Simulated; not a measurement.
Computed with an electronic-structure code on PBE0-D4/def2-TZVP structures; ΔE is electronic, products minus reactants. CBS: MP2 limit from def2 TZ/QZ plus the TZ coupled-cluster correction, frozen cores. This one scheme is used for every species. Each species was taken in one conformer, which may not be the lowest.

Consider the formal exchange of groups at the Al–C bond: `[CH3][AlH][CH]=O` + `B[SiH2]C` → `B[SiH2][CH2][AlH][CH3]` + `C=O`.

`[CH3][AlH][CH]=O`:

Z-matrix (Å, degrees):
```
C
Al 1 1.941
H 1 1.095 2 110.9
H 1 1.092 2 111.3 3 -120.4
H 1 1.095 2 111.5 3 118.4
C 2 2.033 1 116.8 3 116.2
H 2 1.592 1 124.0 3 -64.0
O 6 1.213 2 118.0 1 4.0
H 6 1.121 2 124.4 1 -176.4
```

`B[SiH2]C`:

Z-matrix (Å, degrees):
```
Si
C 1 1.876
B 1 2.010 2 116.0
H 1 1.496 2 109.7 3 -120.9
H 1 1.495 2 109.8 3 122.6
H 2 1.092 1 110.7 3 -60.3
H 2 1.092 1 110.7 3 59.3
H 2 1.092 1 111.2 3 179.5
H 3 1.197 1 119.3 2 177.5
H 3 1.197 1 123.7 2 -3.1
```

`B[SiH2][CH2][AlH][CH3]`:

Z-matrix (Å, degrees):
```
Si
C 1 1.874
B 1 2.013 2 109.4
H 1 1.495 2 108.8 3 122.9
H 1 1.498 2 113.2 3 -119.2
Al 2 1.949 1 107.5 3 -57.5
H 2 1.093 1 112.5 3 176.9
H 2 1.099 1 107.3 3 58.5
H 3 1.200 1 119.0 2 -49.7
H 3 1.196 1 124.0 2 134.8
C 6 1.959 2 117.1 1 38.0
H 6 1.590 2 122.9 1 -139.2
H 11 1.100 6 114.7 2 19.7
H 11 1.095 6 112.1 2 140.5
H 11 1.096 6 110.3 2 -101.1
```

`C=O`:

```xyz
4

C    -0.002    0.002    0.004
O     0.584   -0.492   -0.914
H    -1.013   -0.338    0.307
H     0.431    0.828    0.603
```

```csv
species,CCSD(T)/CBS(def2) energy (Eh)
`[CH3][AlH][CH]=O`,-396.26377
`B[SiH2]C`,-356.10068
`B[SiH2][CH2][AlH][CH3]`,-637.98238
`C=O`,-114.39408
```

Question: Work out ΔE.

Answer: ΔE = (-637.98238) + (-114.39408) − (-396.26377) − (-356.10068) = -0.01201 Eh = -0.33 eV.

Largest T1 diagnostic among the species: 0.015.

In def2-TZVPP, CCSD(T) changes the Hartree–Fock value by −0.21 eV (the triples alone add −0.03 eV) and MP2 changes it by −0.27 eV. The D4 term adds −0.13 eV with B3LYP and −0.08 eV with PBE0; it sums over pairs of atoms, weighted by their polarisabilities, and B3LYP, whose exchange is more repulsive, gets the larger term. From PBE to PBE0 (25 % exact exchange), in def2-TZVPP and without D4, ΔE moves by −0.04 eV.

B3LYP here is the variant with VWN-RPA as its local correlation; programs differ in this.

Wall-clock times of runs on species here (4 to 15 atoms): PBE0-D4/def2-TZVPP single point (4 runs), 0.35 to 5.5 s each on 2 to 4 threads; PBE0-D4/def2-TZVP relaxation (4 runs), 4.1 to 88 s each on 2 to 4 threads; CCSD(T)/def2-TZVPP single point (4 runs), 1 s to 20 min each on 2 to 4 threads; PBE0-D4/def2-TZVP vibrational analysis (3 runs), 4 s to 2.2 min each on 2 threads. They ran on Arm Neoverse V1 or Arm Neoverse V2 (where recorded). Some hosts were shared with other jobs. The program was a development build.
